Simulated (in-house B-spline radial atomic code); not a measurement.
Configurations of Cm II (Cm+), with energies counted from [Rn] 5f7 7s2. Method: Dirac-Hartree-Fock, average of configuration, Fermi nucleus of rms radius 5.81532 fm. Calculated with a radial B-spline atomic code at the basis-set limit. Energies include first-order Breit, QED and recoil terms.

Occupations are held fixed; configurations that lie above the ionisation limit could autoionise.

```tsv
configuration	E - E(ref) (eV)	highest orbital	its <r> (bohr)
[Rn] 5f7 6d1 7s1	1.2514	6d5/2	2.885
[Rn] 5f7 7s1 7p1	3.5024	7p3/2	4.953
[Rn] 5f7 5g1 7s1	9.7273	5g7/2	13.72
[Rn] 5f7 7s1 10p1	10.221	10p3/2	24.27
[Rn] 5f7 6g1 7s1	10.393	6g7/2	21.95
[Rn] 5f7 7s1 11p1	10.69	11p3/2	33.64
[Rn] 5f6 7s2 10p1	16.657	10p3/2	23.67
[Xe] 4f14 5d10 5f7 6s2 6p5 7s2 10g1	39.073	10g7/2	69.82
[Xe] 4f14 5d9 5f7 6s2 6p6 7s2 8s1	134.54	8s1/2	7.457
```

Problem. Order these further configurations by energy, lowest first.
A. [Xe] 4f14 5d10 5f7 6s2 6p5 7s2 9d1
B. [Xe] 4f14 5d9 5f7 6s2 6p6 7s2 10s1
C. [Rn] 5f6 7s2 8d1
D. [Rn] 5f6 7s2 7g1
E. [Rn] 5f6 6g1 7s2

Solution. C (15.657 eV), E (16.873 eV), D (17.274 eV), A (37.817 eV), B (138.18 eV).

Problem. How far above the reference does [Rn] 5f6 7s2 9g1 lie?

Solution. 17.714 eV; its least bound orbital is 9g7/2 with <r> = 55.6 bohr.

Problem. How far above the reference does [Rn] 5f6 7s2 7d1 lie?

Solution. 13.75 eV; its least bound orbital is 7d5/2 with <r> = 7.669 bohr.

Problem. How far above the reference does [Xe] 4f14 5d10 5f7 6s2 6p5 7s2 9g1 lie?

Solution. 38.946 eV; its least bound orbital is 9g7/2 with <r> = 55.59 bohr.

Time and hardware: 19 timed runs behind this took 1.7 to 9.9 s of wall time each (median 3.9 s), on one thread (processor not recorded).
